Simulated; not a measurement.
Reactions of `C=C[Se][SiH2]C`.

Calculated with an electronic-structure code (gas phase, PBE0-D4/def2-TZVP geometries, no zero-point term in ΔE). CBS: MP2 limit from def2 TZ/QZ plus the TZ coupled-cluster correction, frozen cores. This one scheme is used for every species. DFT in def2-TZVPP. For Se outer-core shells are correlated without core-valence functions, which leaves a few kJ/mol of doubt a bond. Scalar relativity is left out up to krypton. Each species was taken in one conformer, which may not be the lowest.

```tsv
reaction	r2SCAN-D4 (kJ/mol)	PBE0-D4 (kJ/mol)	B2PLYP (kJ/mol)	CCSD/CBS(def2) (kJ/mol)
`C=C[Se][SiH2]C` + `O[SiH](F)S` → `C=C[Se][SiH2]O` + `C[SiH](F)S`	9	9	8	9
`C=C[Se][SiH2]C` + `BOC(C)=O` → `B[Se]C=C` + `C[SiH2]OC(C)=O`	-19	-13	-19	-17
`C=C[Se][SiH2]C` + `C=CCOC(C)=O` → `C=CC[Se]C=C` + `C[SiH2]OC(C)=O`	-66	-60	-71	-70
`C=C[Se][SiH2]C` + `N=CBN` → `C[SiH2]BN` + `C=C[Se]C=N`	95	97	101	112
`C=C[Se][SiH2]C` + `CCN` → `C=C[Se]CC` + `C[SiH2]N`	-23	-16	-27	-24
`C=C[Se][SiH2]C` + `C=N` → `C=C[Se]C=N` + `C[SiH3]`	70	77	72	86
`C=C[Se][SiH2]C` + propene → `C=CC[Se]C=C` + `C[SiH3]`	99	100	95	99
```

Give the CCSD(T)/CBS values in the same order. (Estimate.)

The calculation gave: 9, -17, -69, 109, -25, 84, 97 kJ/mol.

Largest T1 diagnostic: 0.015, for `BOC(C)=O`.

Wall times of runs on species here: PBE0-D4/def2-TZVP vibrational analysis (11 runs), 11 s to 3.2 min each. They ran on 2 to 4 threads of Arm Neoverse V1 or Arm Neoverse V2 (where recorded). Some shared hosts; development build.
